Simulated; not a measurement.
`CCC(C)S` and `CC(S)BO` differ in one atom or group.

PBE0-D4/def2-TZVP geometries, multiplicity 1. Each molecule was computed in one conformer, which needn't be the lowest.

```json
{"property": "HOMO–LUMO gap (PBE0/def2-TZVPP) / eV", "`CCC(C)S`": "7.33"}
{"property": "LUMO energy (PBE/def2-TZVPP) / eV", "`CCC(C)S`": "-0.32"}
{"property": "HOMO–LUMO gap (ωB97M-V/def2-TZVPP) / eV", "`CCC(C)S`": "11.26"}
{"property": "HOMO–LUMO gap (B3LYP/def2-TZVPP) / eV", "`CCC(C)S`": "6.81"}
{"property": "size of the dipole moment (PBE/def2-TZVPP) / D", "`CCC(C)S`": "1.65"}
{"property": "HOMO energy (PBE0/def2-TZVPP) / eV", "`CCC(C)S`": "-6.72"}
```

(1) What does the change do to each property? (Best estimate.)

Results:

(1) The program gave:
```json
{"property": "HOMO–LUMO gap (PBE0/def2-TZVPP) / eV", "`CC(S)BO`": "6.65", "shift": "-0.68"}
{"property": "LUMO energy (PBE/def2-TZVPP) / eV", "`CC(S)BO`": "-1.19", "shift": "-0.87"}
{"property": "HOMO–LUMO gap (ωB97M-V/def2-TZVPP) / eV", "`CC(S)BO`": "10.71", "shift": "-0.55"}
{"property": "HOMO–LUMO gap (B3LYP/def2-TZVPP) / eV", "`CC(S)BO`": "6.19", "shift": "-0.62"}
{"property": "size of the dipole moment (PBE/def2-TZVPP) / D", "`CC(S)BO`": "1.84", "shift": "0.19"}
{"property": "HOMO energy (PBE0/def2-TZVPP) / eV", "`CC(S)BO`": "-6.87", "shift": "-0.15"}
```

With PBE0 the HOMO falls by 0.15 eV and the LUMO falls by 0.83 eV, so the gap narrows by about 0.68 eV. PBE moves the HOMO by -0.16 eV and ωB97M-V by -0.11 eV. Dipoles are sizes alone; their direction can turn.

B3LYP here is the variant with VWN-RPA as its local correlation; programs differ in this.

Positive LUMOs are unbound, so they and the gaps depend on the basis.

Wall times of runs on species here (12 to 15 atoms): PBE0-D4/def2-TZVPP single point (2 runs), 3.2 to 3.7 s each; B97M-V/def2-TZVPP single point, 9.5 s; wB97M-V/def2-TZVPP single point (2 runs), 13 s each; PBE0-D4/def2-TZVP relaxation (2 runs), 29 to 35 s each; PBE0-D4/def2-TZVP vibrational analysis, 4.3 min. They ran on 4 threads of Arm Neoverse V1 or Intel Xeon. The hosts were shared, so the times are rough. The program was a development build.
